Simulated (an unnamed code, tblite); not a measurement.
Forces on `[CH3][Ge]([CH3])([CH3])[Ge]([CH3])([CH3])[Ge]([CH3])([CH3])[CH3]` at its r2SCAN-D4/def2-SVP geometry. The state is a singlet with charge 0.

The xTB rows come from tblite.

GFN2-xTB (tblite), largest force 0.67 eV/Å:

```xyz
35
positions Å, forces eV/Å
C    -2.081    1.569   -1.207   -0.578    0.276    0.159
Ge   -0.333    0.883   -1.793    0.112   -0.231    0.097
C     0.950    2.373   -1.776    0.394    0.534   -0.034
C    -0.514    0.242   -3.644   -0.094   -0.150   -0.643
Ge    0.420   -0.896   -0.318   -0.095    0.202    0.072
C    -0.556   -2.563   -0.730   -0.236   -0.537   -0.149
C     2.340   -1.244   -0.621    0.570   -0.175   -0.104
Ge    0.052   -0.285    2.005    0.062   -0.139   -0.229
C     0.608    1.575    2.325    0.159    0.621    0.159
C     1.078   -1.448    3.215    0.327   -0.347    0.467
C    -1.854   -0.445    2.460   -0.629   -0.033    0.212
H    -2.436    2.351   -1.898    0.094   -0.328    0.330
H    -2.013    2.007   -0.199   -0.078   -0.169   -0.418
H    -2.834    0.766   -1.181    0.288    0.364   -0.006
H     1.074    2.777   -0.759   -0.020   -0.135   -0.448
H     1.937    2.045   -2.138   -0.404    0.180    0.154
H     0.597    3.187   -2.430    0.209   -0.308    0.294
H     0.447   -0.133   -4.029   -0.432    0.152    0.123
H    -1.251   -0.573   -3.708    0.322    0.347   -0.026
H    -0.850    1.063   -4.299    0.150   -0.407    0.225
H    -1.640   -2.431   -0.589    0.447   -0.076   -0.066
H    -0.377   -2.863   -1.775   -0.104    0.083    0.444
H    -0.219   -3.381   -0.074   -0.168    0.315   -0.295
H     2.944   -0.350   -0.400   -0.231   -0.383   -0.097
H     2.521   -1.531   -1.669   -0.033    0.115    0.447
H     2.688   -2.065    0.026   -0.098    0.346   -0.292
H     0.009    2.273    1.720    0.273   -0.249    0.270
H     0.473    1.837    3.386    0.084   -0.050   -0.464
H     1.669    1.722    2.067   -0.446   -0.026    0.125
H     0.786   -2.503    3.092    0.155    0.440    0.087
H     0.895   -1.161    4.264    0.127   -0.183   -0.435
H     2.158   -1.366    3.019   -0.452   -0.069    0.124
H    -2.469    0.203    1.817    0.218   -0.289    0.298
H    -2.021   -0.150    3.509    0.002   -0.139   -0.454
H    -2.202   -1.482    2.335    0.109    0.450    0.070
```

r2SCAN-D4/def2-SVP (unnamed code), largest force 0.02 eV/Å:

```
C -0.005 0.006 -0.003
Ge 0.003 -0.014 0.012
C 0.002 0.005 -0.003
C 0.000 0.001 -0.007
Ge -0.005 0.011 0.004
C 0.000 -0.008 -0.002
C 0.006 -0.005 -0.003
Ge 0.005 -0.002 -0.017
C 0.000 0.005 0.006
C 0.001 -0.003 0.006
C -0.005 -0.001 0.004
H -0.001 -0.001 0.002
H 0.002 -0.001 0.000
H 0.004 0.000 -0.001
H -0.002 -0.003 0.000
H -0.004 -0.002 0.001
H 0.001 -0.001 0.002
H -0.001 0.001 0.005
H 0.002 0.002 0.004
H 0.000 -0.001 0.002
H 0.003 0.002 0.001
H 0.000 0.001 0.003
H 0.000 0.001 -0.001
H -0.004 0.000 0.000
H 0.000 0.000 0.001
H -0.001 0.002 -0.002
H -0.001 -0.002 0.000
H 0.001 0.001 -0.001
H -0.002 -0.003 0.000
H -0.001 0.004 -0.003
H 0.000 0.000 -0.002
H -0.004 0.002 -0.003
H 0.003 0.000 -0.001
H -0.001 0.000 -0.002
H 0.004 0.002 -0.001
```

PBE0-D4/def2-SVP (unnamed code), largest force 0.09 eV/Å:

```
C -0.011 0.003 0.008
Ge -0.027 0.052 -0.038
C 0.009 0.008 0.004
C 0.002 -0.005 -0.007
Ge 0.037 -0.079 -0.028
C -0.001 0.002 0.002
C -0.001 0.003 -0.001
Ge -0.009 0.024 0.065
C 0.004 0.013 -0.002
C 0.004 -0.008 0.002
C -0.012 0.000 -0.001
H 0.014 -0.024 0.019
H 0.007 -0.014 -0.023
H 0.029 0.015 -0.003
H -0.009 -0.018 -0.020
H -0.029 -0.002 0.010
H 0.007 -0.027 0.019
H -0.020 0.011 0.020
H 0.019 0.020 0.013
H 0.010 -0.020 0.024
H 0.028 0.007 0.001
H -0.003 0.014 0.029
H -0.005 0.027 -0.015
H -0.024 -0.015 -0.004
H -0.012 0.009 0.027
H -0.015 0.024 -0.015
H 0.011 -0.024 0.010
H 0.003 -0.011 -0.031
H -0.029 -0.014 0.003
H 0.001 0.030 -0.006
H 0.002 -0.004 -0.032
H -0.030 0.003 -0.005
H 0.024 -0.013 0.009
H 0.009 -0.008 -0.031
H 0.019 0.025 -0.002
```

Wall times with 35 atoms in the input: r2SCAN-D4/def2-SVP single point in the unnamed code, 23 s on 4 threads; PBE0-D4/def2-SVP single point in the unnamed code, 26 s on 4 threads. They ran on Arm Neoverse V1. Each time covers all that its run computed. The hosts were shared with other jobs. The unnamed code was a development build.
